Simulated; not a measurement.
## A small benchmark: atomisation enthalpy at 298 K

8 molecules with nitrogen; the atomisation enthalpy at 298 K in kJ/mol, computed less measured. Shapes, held fixed at every level: PBE0-D4/def2-TZVP. Flexible molecules stand in one conformer, not always the lowest. Thermal terms are harmonic and unscaled (PBE0-D4/def2-TZVP); the spin-orbit lowering of the free atoms is taken from their spectra. Programs: an electronic-structure code. Measured values: Active Thermochemical Tables, CRC Handbook of Chemistry and Physics.

Levels: A = HF/def2-TZVPP; B = wB97M-V/def2-TZVPP; C = CCSD(T)/CBS estimate.

```tsv
molecule	from tabulated heats	A	B	C
N2H (dinitrogen monohydride)	913	-500	+18	-7
C2N2 (bisisocyanide)	1766	-837	+26	-18
C2H3N (acetonitrile)	2486	-765	+6	-11
C3H2N2 (SMILES N#CCC#N)	3266	-1142	+19	-13
C2H5NO (acetamide)	3484	-1100	+13	-11
C2H8N2 (ethylenediamine)	4141	-1312	+16	-4
C4H11N (SMILES CC(C)(C)N)	5859	-1602	+12	-6
C6H9N (2,5-dimethylpyrrole)	6696	-1881	+23	-22
```

(1) Which level does best on this set, which worst, and which err to one side?

## Answers

(1) 
```
               level                    kind  mean error  mean absolute error  worst case
       HF/def2-TZVPP            Hartree–Fock     -1142.4               1142.4       C6H9N
  wB97M-V/def2-TZVPP  range-separated hybrid       +16.6                 16.6        C2N2
CCSD(T)/CBS estimate   coupled cluster or CI       -11.5                 11.5       C6H9N
```

On this set CCSD(T)/CBS estimate has the smallest mean absolute error and HF/def2-TZVPP the largest. HF/def2-TZVPP is too low in 8 of 8; wB97M-V/def2-TZVPP is too high in 8 of 8; CCSD(T)/CBS estimate is too low in 8 of 8. For HF/def2-TZVPP the error grows with the size of the molecule. Hartree–Fock lacks correlation and underbinds. Spin contamination: N2H (⟨S²⟩ up to 0.85). Open shells run unrestricted. The CBS estimate extrapolates MP2 from def2-TZVPP and def2-QZVPP and adds CCSD(T) − MP2 in the triple-zeta set, cores frozen. The set is small.

Timing: 24 of the runs behind this (inputs of 3 to 16 atoms) needed 1.4 s to 10 min of wall time each (median 9.3 s), on 2 to 4 threads of various AMD EPYC, Arm Neoverse and Intel Xeon processors (where recorded), plus one NVIDIA H100 GPU for 3 of the runs. Some hosts and some GPUs were shared, and the program was a development build.
